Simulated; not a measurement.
Isolated molecules relaxed with PBE0-D4/def2-TZVP; ΔE leaves out vibrations. CCSD(T)/CBS is the MP2 limit (def2-TZVPP, def2-QZVPP) plus CCSD(T) − MP2 in def2-TZVPP, frozen cores. DFT in def2-TZVPP. For Ge outer-core shells are correlated without core-valence functions, which leaves a few kJ/mol of doubt a bond. Scalar relativity is left out up to krypton. Each species was taken in one conformer, which may not be the lowest.

Consider the redistribution: `C[CH](C)[Ge][F]` + `BN(C)C` → `C[N](C)[Ge][F]` + `BC(C)C`.

`C[CH](C)[Ge][F]`:

Z-matrix (Å, degrees):
```
C
C 1 1.525
H 1 1.095 2 112.6
H 1 1.093 2 110.9 3 -120.8
H 1 1.096 2 110.9 3 119.8
C 2 1.525 1 111.9 3 -178.4
Ge 2 2.002 1 109.8 3 59.6
H 2 1.097 1 109.4 3 -57.1
H 6 1.096 2 110.9 1 58.7
H 6 1.093 2 110.9 1 -60.7
H 6 1.095 2 112.6 1 178.5
F 7 1.769 2 95.2 1 61.4
```

`BN(C)C`:

```xyz
12

B     0.066   -0.258    1.557
N     0.008   -0.032    0.192
C     1.150   -0.155   -0.684
C    -1.201    0.351   -0.501
H    -0.931   -0.132    2.208
H     1.112   -0.572    2.049
H     0.969   -0.911   -1.457
H     2.028   -0.444   -0.109
H     1.357    0.794   -1.192
H    -1.462   -0.388   -1.267
H    -2.024    0.429    0.207
H    -1.073    1.317   -1.003
```

`C[N](C)[Ge][F]`:

```xyz
11

C    -0.122    0.635   -0.975
N    -0.050    0.058    0.345
C     0.397   -1.313    0.365
Ge   -0.457    0.882    1.917
F    -0.906    2.448    1.217
H     0.862    0.621   -1.462
H    -0.467    1.666   -0.914
H    -0.813    0.068   -1.612
H     1.402   -1.413   -0.063
H     0.429   -1.690    1.392
H    -0.276   -1.962   -0.210
```

`BC(C)C`:

Z-matrix (Å, degrees):
```
C
C 1 1.524
C 1 1.524 2 112.3
B 1 1.546 2 116.9 3 139.3
H 1 1.119 2 107.1 3 -117.3
H 2 1.094 1 111.6 3 55.6
H 2 1.094 1 110.4 3 -63.6
H 2 1.092 1 111.7 3 176.8
H 3 1.092 1 111.7 2 -176.9
H 3 1.094 1 110.4 2 63.6
H 3 1.094 1 111.6 2 -55.6
H 4 1.199 1 120.5 2 -161.9
H 4 1.199 1 120.5 2 24.5
```

(1) Is it downhill or uphill in electronic energy at CCSD(T)/CBS, and by how much? (Best estimate.)

(2) What do these levels give: r2SCAN0-D4, CAM-B3LYP-D4, BLYP, MP2/def2-SVP, MP2/def2-QZVPP, SCS-MP2/def2-QZVPP? (An estimate is asked.)

(3) What do rigid-rotor, harmonic-oscillator terms from PBE0-D4/def2-TZVP frequencies (298.15 K, 1 bar) make of the CCSD(T)/CBS value? (An estimate is asked.)

Largest T1 diagnostic among the species: 0.015.

Answers

(1) Computed: Uphill: ΔE = +0.53 eV.

(2) Computed: r2SCAN0-D4 0.48, CAM-B3LYP-D4 0.51, BLYP 0.49, MP2/def2-SVP 0.52, MP2/def2-QZVPP 0.49, SCS-MP2/def2-QZVPP 0.49 eV.

(3) The program gave: ΔZPE = -0.06 eV, ΔH = +0.47 eV, ΔS = -5 J/(mol·K), ΔG = +0.49 eV. Modes under 50 cm⁻¹ make the entropy rough.

At CCSD(T), def2-SVP lies +0.03 eV from the extrapolated value and def2-TZVPP +0.00 eV. Leaving LDA and LC-ωPBE aside and taking each functional with its dispersion term where it has one, the values, not all of them listed here, spread over 0.08 eV, from B97M-V to ωB97M-V.

Wall times of runs on species here (11 to 13 atoms): PBE0-D4/def2-TZVPP single point (4 runs), 2.7 to 6 s each; B3LYP-D4/def2-TZVPP single point (4 runs), 3.9 to 9.5 s each; CCSD(T)/def2-SVP single point (4 runs), 7 to 12 s each; wB97M-V/def2-TZVPP single point (4 runs), 7.5 to 23 s each; MP2/def2-QZVPP single point (4 runs), 21 to 57 s each; PBE0-D4/def2-TZVP vibrational analysis (4 runs), 1.9 to 5.3 min each. They ran on 2 to 4 threads of Intel Xeon 6975P-C or Intel Xeon Platinum 8488C (where recorded). Some hosts were shared, so the times are rough. The program was a development build.
